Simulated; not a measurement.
All-electron atom: Br XIII in [Ne] 3s1.75 3p6 3d5 4f0.25 (fractional occupations, a model configuration).

All-electron calculation, Dirac Kohn-Sham, PBE, spin-unpolarised, spherical densities, finite nucleus; open shells fill j = l - 1/2 first; Fermi nuclear charge, rms radius 4.1629 fm. Program: a radial shooting solver on a logarithmic mesh with Libxc functionals.

Energy parts (hartree):
total: -2540.29515
kinetic: 2607.19862
electron-nucleus: -5851.21154
Hartree: 784.69895
exchange-correlation: -80.98118

Orbitals (lengths in bohr, moments of r in powers of bohr; r(90%) holds 90 % of the orbital's charge):
| orbital | occ. | eigenvalue (hartree) | <r^2> | r(90%) | small-component weight |
|---|---|---|---|---|---|
| 1s1/2 | 2 | -501.9515 | 0.002461 | 0.0765 | 1.61e-02 |
| 2s1/2 | 2 | -76.36006 | 0.04209 | 0.292 | 3.19e-03 |
| 2p1/2 | 2 | -70.05481 | 0.03234 | 0.266 | 3.18e-03 |
| 2p3/2 | 4 | -68.30474 | 0.03377 | 0.271 | 3.11e-03 |
| 3s1/2 | 1.75 | -19.94419 | 0.3078 | 0.763 | 8.80e-04 |
| 3p1/2 | 2 | -17.73788 | 0.3061 | 0.772 | 8.39e-04 |
| 3p3/2 | 4 | -17.43845 | 0.3154 | 0.783 | 8.21e-04 |
| 3d3/2 | 4 | -13.70688 | 0.2884 | 0.777 | 7.32e-04 |
| 3d5/2 | 1 | -13.65186 | 0.2911 | 0.781 | 7.27e-04 |
| 4f5/2 | 0.25 | -5.11948 | 1.851 | 1.89 | 1.72e-04 |
| 4f7/2 | 0 | -5.11754 | 1.853 | 1.89 | 1.72e-04 |

The highest occupied level is 4f5/2 at -139.31 eV. The density falls to 0.001 e/bohr^3 at r = 2.03 bohr.

The calculation behind this took 0.1 s on one thread (processor not recorded).
